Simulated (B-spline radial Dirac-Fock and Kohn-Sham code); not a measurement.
## How the binding energies of Pu³⁵⁺ add up

System: plutonium as Pu³⁵⁺, [Kr] 4d10 4f13; nuclear rms radius 5.8948 fm (A = 244).

Level of theory: Dirac-Fock energy differences between relaxed states, corrected for Breit and QED terms; a B-spline atomic structure program. Electron correlation is not included. Energies are counted from the vacuum level.

All terms are in eV, carry their sign (relaxation lowers the binding energy) and add up to the binding energy; ⟨r⟩ is the mean radius of the orbital in the initial state.

```
subshell  −ε (Koopmans)  relaxation    Breit  self-energy  vacuum polarisation  binding energy  ⟨r⟩ (bohr)
      1s       123853.6      -87.04  -516.53      -372.83                96.01        122973.2       0.013
      2s        24438.7      -45.48   -65.22       -61.98                15.43         24281.4       0.055
   2p1/2        23602.6      -51.23  -107.84        -6.18                 1.97         23439.4       0.044
   2p3/2        19332.4      -44.98   -56.81        -5.83                -0.43         19224.3       0.055
      3s         7119.8      -19.85   -13.55       -14.69                 3.65          7075.4       0.142
   3p1/2         6740.5      -21.35   -22.51        -1.91                 0.53          6695.3       0.133
   3p3/2         5736.9      -18.19   -11.28        -1.64                -0.12          5705.7       0.152
   3d3/2         5144.1      -21.57   -10.20         0.81                -0.14               ?       0.131
   3d5/2         4944.0      -20.52    -6.93         0.30                -0.13          4916.7       0.136
      4s         2656.2       -4.30    -3.69        -4.11                 1.02          2645.1       0.305
   4p1/2         2482.7       -4.49    -5.95        -0.52                 0.15          2471.9       0.303
   4p3/2         2206.0       -3.38    -2.81        -0.45                -0.03          2199.3       0.336
   4d3/2         1929.6       -3.73    -2.28         0.19                -0.04          1923.7       0.329
   4d5/2         1877.6       -3.39    -1.45         0.06                -0.03          1872.8       0.339
      4f         1511.4       -4.06    -0.45         0.14                -0.02          1507.0       0.324
```

**Question.** Which binding energy belongs in the row of 3d3/2?

**Answer.** 5113.1 eV, the sum of the terms in that row (to rounding).

For the deepest level, K (1s), the Breit terms make up -0.420 % of the binding energy, QED -0.225 % and orbital relaxation -0.071 %.

Spin-orbit splittings: 2p 4215.0 eV, 3p 989.6 eV, 3d 196.3 eV, 4p 272.5 eV, 4d 50.91 eV.

Going to the tabulated ground configuration of the next ion removes an electron from N6,7 (4f), computed at 1507.0 eV. NIST lists 1420 ± 70 eV as the ionisation energy of this species (theoretical), -86.98 eV from the computed value. Where a p, d or f shell is open in either ion the computed value averages over both j values and all terms, while the table refers to the lowest levels; that difference holds spin-orbit splitting (largest in heavy or highly charged ions), term energies where several electrons share open shells, and correlation, and it can reach 10 % or more.
